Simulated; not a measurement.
Basis sets compared for Nb(vinyl)4 (C₈H₁₂Nb). Total charge 0; doublet. Geometry PBE0-D4/def2-SVP. The program on 4 threads of Arm Neoverse V2 on a shared host; times are rough, and most runs start from earlier orbitals.

Cartesian coordinates in Å:
```
Nb -0.016 -0.048 -0.011
C 1.427 0.004 -1.541
C 2.746 0.101 -1.277
H 1.118 -0.054 -2.598
H 3.135 0.162 -0.252
H 3.509 0.116 -2.066
C 0.820 -0.850 1.739
C 1.935 -1.603 1.831
H 0.256 -0.663 2.671
H 2.553 -1.839 0.956
H 2.290 -2.018 2.783
C -1.655 -1.222 -0.613
C -2.737 -0.698 -1.223
H -1.636 -2.312 -0.447
H -2.833 0.377 -1.424
H -3.589 -1.311 -1.546
C -0.644 1.914 0.394
C -1.907 2.306 0.660
H 0.143 2.687 0.415
H -2.749 1.602 0.665
H -2.166 3.349 0.882
```

In the def2 sets Nb takes a core potential; there is no spin–orbit coupling.

Binding counts from free atoms (Nb sextet, C triplet, H doublet) in the same basis, without a counterpoise term.

| level | functions | energy (Eh) | HOMO (eV) | LUMO (eV) | binding per atom (eV) | wall time |
| --- | --- | --- | --- | --- | --- | --- |
| PBE-D4/def2-SVP | 203 | -368.2729 | -3.82 | -3.33 | 4.48 | 6 s |
| PBE0-D4/def2-SVP | 203 | -368.2675 | -4.86 | -2.35 | 4.37 | 16 s |

(1) Estimate the rows for PBE-D4/def2-TZVP (with forces), PBE0-D4/def2-TZVP.

Results:

(1) 
```csv
level,functions,energy (Eh),HOMO (eV),LUMO (eV),binding per atom (eV),wall time
PBE-D4/def2-TZVP (with forces),360,-368.6306,-3.92,-3.42,4.44,15 s
PBE0-D4/def2-TZVP,360,-368.6186,-4.91,-2.39,4.33,43 s
```
